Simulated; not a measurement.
Input (RI-MP2/def2-TZVPPD): A basis named .json is the Basis Set Exchange file of that set.

Input:
```yaml
crystal:
  periodic: [false, false, false]
  atoms:
    - {symbol: Zn, position_ang: [-0.00000000, -0.00000000, -1.53611285]}
    - {symbol: I, position_ang: [0.00000000, 0.00000000, 0.86949784]}
basis:
  gaussian:
    orbitals: def2-TZVPPD.json
    fitting: {mean_field: def2-universal-jkfit, correlation: def2-TZVPPD-RIFIT.json}
total_charge: 2
magnetization: {spin_polarized: true, initial_magnetization: 1}
correlation: {method: mp2, electrons: outside_noble_gas}
```

Output:

```
WARN dft: RAYON_NUM_THREADS=1 ignored (pool sized by the plan → 1); use --threads N
Functional definition: HF
integrals: 0.07 GiB planned
482 factors; integrals over basis functions are off by at most 6.5e-1 eV
428 factors; integrals over basis functions are off by at most 1.7e2 eV
mean field: 0.37 GiB planned
mean field evaluation 1: about -56426.5694 eV, gradient 2.0e1 eV
mean field evaluation 2: about -56428.1101 eV, gradient 1.1e1 eV
mean field evaluation 4: about -56428.3572 eV, gradient 1.2e0 eV
mean field evaluation 8: about -56428.3632 eV, gradient 1.2e-6 eV
mean field -56428.36318463 eV, -2073.7040985168 hartree, gradient 1.2e-6 eV, S^2 0.760960; 2 other end points of the search recorded, 0 dependent functions left out
18 core orbitals not correlated
reference -56428.36318463 eV, -2073.7040985168 hartree; 9, 8 occupied and 99, 100 virtual orbitals, 428 factors
second order -15.12769807 eV of doubles, -0.00000000 eV of singles
Total energy: -56443.49088270 eV, -2074.2600311668 hartree
```
